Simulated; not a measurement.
Input file:

```yaml
crystal:
  periodic: [false, false, false]
  atoms:
    - { symbol: B, position_ang: [0.0, 0.0, 0.0] }
    - { symbol: H, position_ang: [0.0, 0.0, 1.54] }
    - { symbol: H, position_ang: [1.0305, 0.0, -0.595] }
    - { symbol: Cl, position_ang: [-1.6108, 0.0, -0.93] }
    - { symbol: "N", position_ang: [-0.2369, -1.7396, 0.5833] }
    - { symbol: H, position_ang: [-0.6522, -2.4652, -0.0683] }
    - { symbol: Si, position_ang: [0.2429, -2.205, 2.2761] }
    - { symbol: H, position_ang: [0.2856, -3.6601, 2.3879] }
    - { symbol: H, position_ang: [1.5616, -1.6556, 2.5774] }
    - { symbol: H, position_ang: [-0.733, -1.6733, 3.223] }
    - { symbol: H, position_ang: [-0.1212, -0.8896, 1.5631] }
basis:
  gaussian: { orbitals: def2-SVP }
hamiltonian:
  xc: lda
relax:
  f_tol: 0.15
  max_steps: 25
  restrain:
    - { distance: [0, 4], at: 2.75, k: 30.0 }
    - { distance: [10, 1], at: 1.86, k: 30.0 }
    - { distance: [0, 1], at: 1.19, k: 30.0 }
    - { distance: [10, 4], at: 1.06, k: 30.0 }
```

Command:

```bash
$ dft run input.yaml --threads 2 --pin off --max-ram 3072MiB --backend cpu --events-out ev --progress --plain --runs-dir out
```

Hardware: 2 threads of Arm Neoverse V1, on a shared host.

**Question.** Roughly how long does this run take, and how much memory?

**Answer.** 21 s, with a peak of 0.14 GiB, for 14 ionic steps.
